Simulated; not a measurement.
All-electron atom: Ac4+ in [Hg] 6p(up 2.5, down 2.5) (fractional occupations, a model configuration).

Calculated with a radial shooting solver on a logarithmic mesh with Libxc functionals: scalar-relativistic Kohn-Sham, PBE, spin-polarised, spherical densities, finite nucleus; Fermi nuclear charge, rms radius 5.6697 fm.

Energy parts (Ry):
| part | energy |
|---|---|
| total | -51376.9657 |
| kinetic | 59575.0273 |
| electron-nucleus | -129110.2885 |
| Hartree | 19045.4368 |
| exchange-correlation | -887.1413 |

Orbitals (lengths in bohr, moments of r in powers of bohr; <r^-3> diverges for s and p1/2):
| orbital | occ. | eigenvalue (Ry) | <1/r> | <r^-3> | <r> | <r^2> |
|---|---|---|---|---|---|---|
| 1s | 2 | -7866.215 | 115.7 | - | 0.01433 | 0.0002873 |
| 2s | 2 | -1454.483 | 27.25 | - | 0.06021 | 0.004311 |
| 2p | 6 | -1222.600 | 23.16 | 41300 | 0.05562 | 0.003791 |
| 3s | 2 | -364.6859 | 10.07 | - | 0.1553 | 0.02761 |
| 3p | 6 | -299.7058 | 8.909 | 9889 | 0.1588 | 0.02926 |
| 3d | 10 | -240.2491 | 8.297 | 1131 | 0.1442 | 0.02431 |
| 4s | 2 | -92.56776 | 4.380 | - | 0.3378 | 0.1287 |
| 4p | 6 | -71.30102 | 3.884 | 2551 | 0.3625 | 0.1491 |
| 4d | 10 | -48.85760 | 3.507 | 263.8 | 0.3773 | 0.1639 |
| 4f | 14 | -24.71287 | 3.154 | 57.70 | 0.3786 | 0.1687 |
| 5s | 2 | -21.87717 | 1.943 | - | 0.7141 | 0.5697 |
| 5p | 6 | -15.45494 | 1.680 | 571.8 | 0.8040 | 0.7253 |
| 5d | 10 | -8.45864 | 1.375 | 46.81 | 0.9575 | 1.042 |
| 6s | 2 | -5.45040 | 0.8355 | - | 1.568 | 2.735 |
| 6p | 5 | -3.85908 | 0.6878 | 100.6 | 1.870 | 3.899 |

The highest occupied level is 6p at -52.506 eV. The density falls to 0.001 e/bohr^3 at r = 3.53 bohr.

The run behind this took 0.37 s (wall time) on one thread (processor not recorded).
